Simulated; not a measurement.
Start from `N=[C]([InH2])[GaH][F]` and change one atom or group to get `N=[C](N)[InH2]`.

PBE0-D4/def2-TZVP geometries, multiplicity 1. Each molecule was computed in one conformer, which needn't be the lowest. `N=[C]([InH2])[GaH][F]` holds a close contact that its SMILES doesn't draw: In···N 2.54 Å.

Elements past krypton have def2 core potentials. Scalar relativity is left out up to krypton.

```tsv
property	`N=[C]([InH2])[GaH][F]`
LUMO energy (PBE/def2-TZVPP) / eV	-3.16
HOMO–LUMO gap (PBE/def2-TZVPP) / eV	2.09
HOMO–LUMO gap (ωB97M-V/def2-TZVPP) / eV	8.01
HOMO energy (B3LYP/def2-TZVPP) / eV	-6.14
LUMO energy (PBE0/def2-TZVPP) / eV	-2.24
HOMO energy (ωB97M-V/def2-TZVPP) / eV	-8.36
```

Q: What does the change do to each property? (Estimate.)

A: The calculation gave: 
```tsv
property	`N=[C](N)[InH2]`	shift
LUMO energy (PBE/def2-TZVPP) / eV	-2.75	0.41
HOMO–LUMO gap (PBE/def2-TZVPP) / eV	2.53	0.44
HOMO–LUMO gap (ωB97M-V/def2-TZVPP) / eV	8.22	0.21
HOMO energy (B3LYP/def2-TZVPP) / eV	-6.34	-0.20
LUMO energy (PBE0/def2-TZVPP) / eV	-2.03	0.21
HOMO energy (ωB97M-V/def2-TZVPP) / eV	-8.74	-0.38
```

With PBE0 the HOMO falls by 0.23 eV and the LUMO rises by 0.21 eV, so the gap widens by about 0.44 eV. PBE moves the HOMO by -0.03 eV and ωB97M-V by -0.38 eV.

B3LYP here is the variant with VWN-RPA as its local correlation; programs differ in this.

Wall times of runs on species here (9 atoms): PBE0-D4/def2-TZVPP single point (2 runs), 4 to 5.5 s each; B97M-V/def2-TZVPP single point (2 runs), 11 to 13 s each; PBE0-D4/def2-TZVP relaxation (2 runs), 97 s to 3.9 min each; PBE0-D4/def2-TZVP vibrational analysis (2 runs), 3 to 3.5 min each. They ran on 2 to 4 threads of Arm Neoverse V1. The hosts were shared with other jobs. The program was a development build.
